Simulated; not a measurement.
Reaction (isomerisation): `N/C(F)=[CH]/[GeH3]` → `C=C[NH][GeH2][F]`

Calculated with an electronic-structure code (gas phase, PBE0-D4/def2-TZVP geometries, no zero-point term in ΔE). CCSD(T)/CBS is the MP2 limit (def2-TZVPP, def2-QZVPP) plus CCSD(T) − MP2 in def2-TZVPP, frozen cores. For Ge outer-core shells are correlated without core-valence functions, which leaves a few kJ/mol of doubt a bond. Scalar relativity is left out up to krypton. Each species was taken in one conformer, which may not be the lowest.

```
        level  ΔE (kJ/mol)
HF/def2-TZVPP       -148.4
MP2/CBS(def2)       -150.2
```

Task: What does CCSD(T)/CBS give? (Best estimate.)

Result: The calculation gave: -143.6 kJ/mol. The listed levels differ from it by -4.8, -6.6 kJ/mol.

Largest T1 diagnostic among the species: 0.012.

CCSD(T)/CBS has its own doubt, a few kJ/mol and more with outer-core shells, so smaller differences from it don't rank the levels.

Wall-clock times of runs on species here (11 atoms): PBE0-D4/def2-TZVPP single point (2 runs), 3.7 s each; CCSD(T)/def2-TZVPP single point (2 runs), 5.2 to 5.7 min each. They ran on 4 threads of Arm Neoverse V1. The hosts were shared with other jobs. The program was a development build.
